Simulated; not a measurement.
Results of a calculation; reference values are marked as such.
Hs III, configuration [Rn] 5f14 6d5 7s1 (the NIST ground configuration).

Level of theory: non-relativistic Kohn-Sham, exchange-only B88, spin-polarised, spherical densities, point nucleus; open shells are filled with parallel spins first (spin-orbit coupling, left out, can overturn this in heavy ions); relativity is left out, which matters for an element this heavy (a radial shooting solver on a logarithmic mesh with Libxc functionals).

Energy parts (eV):
total: -1021881.66
kinetic: 1021881.66
electron-nucleus: -2421837.11
Hartree: 393343.59
exchange: -15269.79

Orbitals (lengths in bohr, moments of r in powers of bohr; r(max) is where P^2 peaks; r(90%) holds 90 % of the orbital's charge):
| orbital | occ. | eigenvalue (eV) | <r^2> | r(max) | <r> | r(90%) |
|---|---|---|---|---|---|---|
| 1s up | 1 | -140177.3 | 0.0002612 | 0.009292 | 0.01399 | 0.0248 |
| 1s down | 1 | -140177.3 | 0.0002612 | 0.009292 | 0.01399 | 0.0248 |
| 2s up | 1 | -25133.05 | 0.003963 | 0.05006 | 0.05819 | 0.0890 |
| 2s down | 1 | -25132.85 | 0.003963 | 0.05006 | 0.05819 | 0.0890 |
| 2p up | 3 | -24447.61 | 0.002897 | 0.03866 | 0.04898 | 0.0788 |
| 2p down | 3 | -24447.46 | 0.002897 | 0.03866 | 0.04898 | 0.0788 |
| 3s up | 1 | -6693.630 | 0.02331 | 0.1340 | 0.1431 | 0.208 |
| 3s down | 1 | -6693.558 | 0.02331 | 0.1340 | 0.1431 | 0.208 |
| 3p up | 3 | -6345.931 | 0.02109 | 0.1251 | 0.1352 | 0.201 |
| 3p down | 3 | -6345.864 | 0.02109 | 0.1251 | 0.1352 | 0.201 |
| 3d up | 5 | -5695.620 | 0.01572 | 0.09682 | 0.1164 | 0.179 |
| 3d down | 5 | -5695.505 | 0.01572 | 0.09683 | 0.1164 | 0.179 |
| 4s up | 1 | -1854.190 | 0.09909 | 0.2862 | 0.2970 | 0.421 |
| 4s down | 1 | -1854.073 | 0.09908 | 0.2862 | 0.2970 | 0.421 |
| 4p up | 3 | -1684.531 | 0.09786 | 0.2817 | 0.2942 | 0.421 |
| 4p down | 3 | -1684.404 | 0.09786 | 0.2817 | 0.2942 | 0.421 |
| 4d up | 5 | -1365.705 | 0.09347 | 0.2676 | 0.2857 | 0.419 |
| 4d down | 5 | -1365.551 | 0.09346 | 0.2676 | 0.2857 | 0.419 |
| 4f up | 7 | -917.0255 | 0.08059 | 0.2203 | 0.2646 | 0.401 |
| 4f down | 7 | -916.8809 | 0.08058 | 0.2203 | 0.2646 | 0.401 |
| 5s up | 1 | -446.0311 | 0.3841 | 0.5645 | 0.5867 | 0.823 |
| 5s down | 1 | -445.7441 | 0.3841 | 0.5646 | 0.5868 | 0.823 |
| 5p up | 3 | -373.3581 | 0.4068 | 0.5744 | 0.6026 | 0.852 |
| 5p down | 3 | -373.0706 | 0.4067 | 0.5745 | 0.6025 | 0.852 |
| 5d up | 5 | -242.0771 | 0.4666 | 0.5963 | 0.6421 | 0.925 |
| 5d down | 5 | -241.7550 | 0.4658 | 0.5964 | 0.6417 | 0.924 |
| 5f up | 7 | -77.7350 | 0.6824 | 0.6489 | 0.7644 | 1.16 |
| 5f down | 7 | -77.1069 | 0.6719 | 0.6486 | 0.7595 | 1.15 |
| 6s up | 1 | -81.9848 | 1.798 | 1.169 | 1.271 | 1.80 |
| 6s down | 1 | -79.1506 | 1.760 | 1.161 | 1.257 | 1.77 |
| 6p up | 3 | -59.6160 | 2.170 | 1.254 | 1.392 | 1.99 |
| 6p down | 3 | -56.3189 | 2.115 | 1.242 | 1.374 | 1.96 |
| 6d up | 5 | -25.9067 | 3.833 | 1.536 | 1.832 | 2.72 |
| 6d down | 0 | -21.7449 | 3.810 | 1.511 | 1.821 | 2.72 |
| 7s up | 1 | -18.5868 | 10.26 | 2.753 | 3.037 | 4.31 |

The highest occupied level is 7s up at -18.587 eV. The configuration is held as typed, so some empty levels lie below it. The density falls to 0.001 e/bohr^3 at r = 4.19 bohr. The spin density at the nucleus is 20.66 e/bohr^3 (1s 0.00, 2s -0.14, 3s -0.21, 4s -0.01, 5s 0.45, 6s -6.35, 7s 26.91). Summed over all electrons, <r^2> = 66.39 bohr^2, which gives a Langevin (diamagnetic) susceptibility term of -52.6 x 10^-6 cm^3/mol. Virial ratio -V/T = 2.00000. The electron density at the nucleus is 9.142e+05 e/bohr^3.

Timing: the run behind this needed 0.51 s of wall time on one thread (processor not recorded).
